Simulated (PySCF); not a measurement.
The PySCF input:
```python
from pyscf import gto, scf, dft

mol = gto.Mole()
mol.atom = '''
    C    -2.81768532   -0.32396682   -0.28307830
    C    -1.33807357   -0.15438107   -0.11596451
    C    -0.45240414   -0.50055926   -1.12825950
    C     0.91087715   -0.33804004   -0.99052910
    C     1.44538695    0.18809075    0.19017884
    O     2.79470630    0.33489593    0.29488929
    C     0.54307014    0.51966633    1.16818007
    C    -0.80371845    0.37218053    1.06496024
    H    -3.04678168   -1.32160158   -0.65455207
    H    -3.20055120    0.39872599   -1.00414380
    H    -3.33746755   -0.17506653    0.65995238
    H    -0.84191564   -0.90944101   -2.04981453
    H     1.59798091   -0.60875677   -1.77773074
    H     3.00717248    0.70565301    1.15923371
    H    -1.46080448    0.65337680    1.87501403
'''
mol.basis = 'sto-3g'
mol.spin = 1
mol.verbose = 4
mol.build()

mf = dft.UKS(mol)
mf.xc = 'camb3lyp'
mf.kernel()
```

Problem. Predict the number of basis functions from CAMB3LYP/STO-3G (PySCF).

Solution. 47

Problem. Predict the nuclear repulsion energy from CAMB3LYP/STO-3G.

Solution. 332.5870 Eh

Problem. Estimate the HOMO energy that CAMB3LYP/STO-3G returns for this input.

Solution. -5.07 eV

Problem. What is the computed dipole moment (CAMB3LYP/STO-3G)?

Solution. 0.95 D

Problem. Give the <S^2> at the level CAMB3LYP/STO-3G.

Solution. 0.764

Problem. What Mulliken (on the basis functions themselves) charges in atom order does CAMB3LYP/STO-3G give?

Solution. C1 -0.24, C2 0.00, C3 -0.09, C4 -0.10, C5 0.07, O6 -0.25, C7 -0.02, C8 -0.11, H9 0.09, H10 0.09, H11 0.08, H12 0.08, H13 0.09, H14 0.23, H15 0.09

These values belong to the state on which the SCF converged, which isn't shown to be the lowest.

Problem. Roughly what does it cost on one core?

Solution. around 29 core-seconds (rough).
